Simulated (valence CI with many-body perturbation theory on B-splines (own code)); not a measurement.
Results of a calculation; reference values are marked as such.
A CI+MBPT run for Fl108+

Level of theory: configuration interaction combined with many-body perturbation theory (CI+MBPT): four valence electrons over a frozen Dirac-Fock core [He], radial functions for each j: 7 s, 7 p, 5 d, 1 f, with the one-electron correlation potential Σ1 (screened to all orders), the two-electron term Σ2, the three-electron term Σ3, Breit, model QED; selected single and double excitations, second order for the rest, scaled by the run's own slope (own B-spline code, finite nucleus).

Command, and the settings that its task file holds:

```sh
python run_cv.py task.json out
```

```
atom Fl  Z=114  mass_number=290  rms_radius_fm=6.1036
core [He]
valence 2s2 2p2
avg = 1
basis = S
breit = 1
cap = 10000
capref = 1200
cscale = 1
de = 0.0
dress = 0
eps = 2e-08
extrap = 1
h = 0.27
hh = 1
l2 = 3
lcore = 6
maxit = 60
n2 = 5
natural = 1
nlev = 21
nno = [4, 4, 3, 0, 0]
nroot = 26
nsp = [3, 3, 2, 1, 0]
pt2 = 1
qed = 1
rpa = 1
s1 = 1
s2 = 1
s3 = 1
screen = 1
tol = 2e-05
whole = 1
```

It took 4.3 s on 1 thread of AMD EPYC 7R43 64-Core Processor (Zen 3) (shared host).

Log. The first blocks belong to the next ion, which gives the ionisation energy. Fields: 2J, parity (1 odd), roots, reference size, generating configurations, candidates as configurations/state functions, variational space P, stored matrix elements, Davidson steps; e2 is the range of second-order energies in hartree. The first line gives the box (bohr), its intervals, the orbitals and the steps of their self-consistent field. Window is the range of levels sought, series limit the energy at which the first omitted orbital would enter, core excitation an estimate of the first excitation out of the core, left out the lowest levels not solved, and shifts from estimates the range by which levels moved from their first estimate, all in cm⁻¹.

```
rmax 0.5 intervals 50 orbitals 33 references ['2s2 2p2', '2s 2p3', '2p4'] scf 2 t 0.3
2J=1 par=1 roots 2 ref 40 generators 2 cand 628/906 P 509/775 nnz 0 it 0
2J=1 par=1 roots 2 ref 40 generators 2 cand 151/171 P 541/821 nnz 0 it 0
   second order: generators 2 cand 119/125 e2 -0.00000 -0.00000
2J=1 par=0 roots 2 ref 46 generators 2 cand 624/908 P 581/861 nnz 0 it 0
2J=1 par=0 roots 2 ref 46 generators 2 cand 79/93 P 603/894 nnz 0 it 0
   second order: generators 3 cand 57/60 e2 -0.00000 -0.00000
reference levels 448, estimated 91, window 265285977 1/cm; series limit 384693977, core excitation 1309881071
2J=0 par=0 roots 6 ref 28 generators 6 cand 608/748 P 1983/2843 nnz 6.8e+05 it 4
2J=0 par=0 roots 6 ref 28 generators 7 cand 539/592 P 2038/2917 nnz 7.2e+05 it 4
   second order: generators 10 cand 1118/1397 e2 -0.00001 -0.00000
2J=2 par=0 roots 4 ref 58 generators 4 cand 1663/4961 P 1301/3578 nnz 1.2e+06 it 4
2J=2 par=0 roots 4 ref 58 generators 4 cand 1341/3939 P 1998/5799 nnz 3.2e+06 it 5
   second order: generators 5 cand 847/2538 e2 -0.00000 -0.00000
2J=4 par=0 roots 4 ref 64 generators 4 cand 1268/4714 P 1240/3582 nnz 1.3e+06 it 5
2J=4 par=0 roots 4 ref 64 generators 4 cand 969/3694 P 1829/5791 nnz 3.5e+06 it 5
   second order: generators 5 cand 772/3408 e2 -0.00001 -0.00000
2J=4 par=1 roots 4 ref 67 generators 3 cand 1267/4597 P 1170/3592 nnz 1.4e+06 it 4
2J=4 par=1 roots 4 ref 67 generators 3 cand 1001/3571 P 1802/5886 nnz 3.6e+06 it 5
   second order: generators 5 cand 765/3094 e2 -0.00000 -0.00000
2J=2 par=1 roots 6 ref 62 generators 6 cand 2173/6738 P 1360/3586 nnz 1.3e+06 it 4
2J=2 par=1 roots 6 ref 62 generators 6 cand 1831/5714 P 2362/6839 nnz 4.1e+06 it 5
   second order: generators 8 cand 1032/3281 e2 -0.00001 -0.00000
2J=6 par=1 roots 2 ref 47 generators 2 cand 1037/4029 P 1159/3562 nnz 1.3e+06 it 4
2J=6 par=1 roots 2 ref 47 generators 2 cand 767/3013 P 1585/5199 nnz 2.9e+06 it 5
   second order: generators 2 cand 341/1376 e2 -0.00000 -0.00000
2J=0 par=1 roots 4 ref 24 generators 4 cand 587/712 P 1938/2784 nnz 6.6e+05 it 3
2J=0 par=1 roots 4 ref 24 generators 5 cand 536/591 P 1990/2859 nnz 7e+05 it 4
   second order: generators 6 cand 579/670 e2 -0.00000 -0.00000
left out: unestimated 392810344, estimated 295133822, shifts from estimates -1 to 135
operators 0.1
```

The Davidson iterations converged.

The last digits are not significant, and no measured levels were compared; by estimate large intervals hold to a few tenths of a per cent, small ones and those within an open d or f shell to about a per cent. The start configuration was taken from a lighter ion of the sequence.

* Valence energy: -8320.347 hartree
* Ionisation energy: 55274 eV
* Reference configurations for the orbitals: 2s2 2p2, 2s 2p3, 2p4
* Radial orbitals: 33
* Box radius: 0.5355 bohr
* Largest variational space: 6839
* Lowest levels: (2s^2 2p1/2^2) J=0 0.00, (2s^2 2p1/2 2p3/2) J=1 100210, (2s^2 2p1/2 2p3/2) J=2 100270, (2s 2p1/2^2 2p3/2) J=2 104430, (2s 2p1/2^2 2p3/2) J=1 105820, (2s^2 2p3/2^2) J=2 201690, (2s^2 2p3/2^2) J=0 202690, (2s 2p1/2 2p3/2^2) J=2 [a] 204570, (2s 2p1/2 2p3/2^2) J=3 204840, (2s 2p1/2 2p3/2^2) J=0 206210, (2s 2p1/2 2p3/2^2) J=2 [b] 206460, (2s 2p1/2 2p3/2^2) J=1 [a] 206500, (2s 2p1/2 2p3/2^2) J=1 [b] 206520, (2p1/2^2 2p3/2^2) J=2 210960 × 10³ cm⁻¹

Levels are named by their leading jj configuration (3d3/2^4 stands for four electrons in 3d with j = 3/2), which in mixed levels can hold well under half, so a name can repeat and another be missing. Letters in brackets count levels of one name in rising energy.
